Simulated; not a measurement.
`SCOBCl` + `C=C=N` → `C=C=NCS` + `OBCl`  (substitution at a C–O bond)

Computed with an electronic-structure code on PBE0-D4/def2-TZVP structures; ΔE is electronic, products minus reactants. CCSD(T)/CBS adds triple-zeta CCSD(T) − MP2 to the extrapolated MP2 energy (def2 sets, frozen cores). This one scheme is used for every species. Functionals use def2-TZVPP. B3LYP here is the variant with VWN-RPA as its local correlation; programs differ in this. Each species was taken in one conformer, which may not be the lowest.

(1) Is it downhill or uphill in electronic energy at CCSD(T)/CBS, and by how much? (Estimate.)

(2) What do these levels give: B3LYP-D4, ωB97X-V, PBE, PBE0, B3LYP, HF/def2-TZVPP, MP2/def2-TZVPP, CCSD/def2-TZVPP, HF/def2-QZVPP, MP2/def2-QZVPP, HF/CBS(def2), MP2/CBS(def2)? (Estimate.)

Largest T1 diagnostic among the species: 0.015.

## Answers

(1) The program gave: Downhill: ΔE = -27.5 kJ/mol.

(2) The calculation gave: B3LYP-D4 -24.1, ωB97X-V -22.5, PBE -25.8, PBE0 -26.6, B3LYP -23.7, HF/def2-TZVPP -22.0, MP2/def2-TZVPP -32.6, CCSD/def2-TZVPP -25.0, HF/def2-QZVPP -22.1, MP2/def2-QZVPP -33.7, HF/CBS(def2) -22.1, MP2/CBS(def2) -34.4 kJ/mol.

In def2-TZVPP, CCSD(T) changes the Hartree–Fock value by −3.7 kJ/mol (the triples alone add −0.8 kJ/mol) and MP2 changes it by −10.6 kJ/mol.

Wall times of runs on species here (5 to 10 atoms): PBE0-D4/def2-TZVPP single point (4 runs), 0.6 to 3.1 s each; CCSD(T)/def2-QZVPP single point (2 runs), 54 s to 4.8 min each. They ran on 2 to 4 threads of Arm Neoverse V1 or Arm Neoverse V2 (where recorded). Some hosts were shared with other jobs. The program was a development build.
